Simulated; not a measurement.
Reactions of H6N2Si (`N[SiH2]N`).

Gas-phase electronic energies from the program, PBE0-D4/def2-TZVP geometries. CCSD(T)/CBS is the MP2 limit (def2-TZVPP, def2-QZVPP) plus CCSD(T) − MP2 in def2-TZVPP, frozen cores. Small cases extrapolate CCSD(T) itself. Functionals use def2-TZVPP. No spin–orbit coupling; open shells (•) take unrestricted orbitals. Elements past krypton have def2 core potentials. For Sn outer-core shells are correlated without core-valence functions, which leaves a few kJ/mol of doubt a bond. Each species was taken in one conformer, which may not be the lowest.

| reaction | ωB97M-V (eV) |
| --- | --- |
| `N[SiH2]N` + `C=C[SiH2][SnH3]` → `N[SiH2][SnH3]` + `C=C[SiH2]N` | 0.21 |
| `N[SiH2]N` + `N[Si](O)(F)F` → `N[SiH2]O[Si](N)(F)F` + NH₃ | -0.69 |
| `N[SiH2]N` + `[SiH3]`• → `[NH][SiH2]N`• + SiH₄ | 0.90 |
| `N[SiH2]N` + `F[C](F)F`• → `N[SiH]N`• + `FC(F)F` | -0.62 |
| `N[SiH2]N` + `N[SiH2]CO` → `N[SiH](N)O` + `C[SiH2]N` | -2.35 |
| `N[SiH2]N` + `C=CS` → `C=CS[SiH2]N` + NH₃ | -0.06 |
| `N[SiH2]N` + `NCN` → `NCN[SiH2]N` + NH₃ | -0.02 |
| `N[SiH2]N` + H₂ → `N[SiH3]` + NH₃ | 0.46 |
| `N[SiH2]N` + `N=C(F)S` → `N=C(F)S[SiH2]N` + NH₃ | -0.07 |
| `N[SiH2]N` + `[SiH3]SCS` → `N[SiH2]CS[SiH3]` + `NS` | 1.16 |

Problem. Give the CCSD(T)/CBS values in the same order. (An estimate is asked.)

Solution. The calculation gave: 0.24, -0.70, 0.99, -0.66, -2.40, -0.09, -0.02, 0.48, -0.08, 1.20 eV.

Largest T1 diagnostic: 0.015, for `[SiH3]`•.

Extrapolated directly: `N[SiH2]N` + `[SiH3]`• → `[NH][SiH2]N`• + SiH₄; `N[SiH2]N` + H₂ → `N[SiH3]` + NH₃.

Wall times of runs on species here (2 to 14 atoms): PBE0-D4/def2-TZVPP single point (27 runs), 0.05 to 6.5 s each on 2 to 4 threads, plus one NVIDIA H100 GPU for 2 of the runs; PBE0-D4/def2-TZVP vibrational analysis (22 runs), 0.15 s to 6.3 min each on 2 to 4 threads. They ran on various AMD EPYC, Arm Neoverse and Intel Xeon processors (where recorded). Some hosts and some GPUs were shared, and the program was a development build.
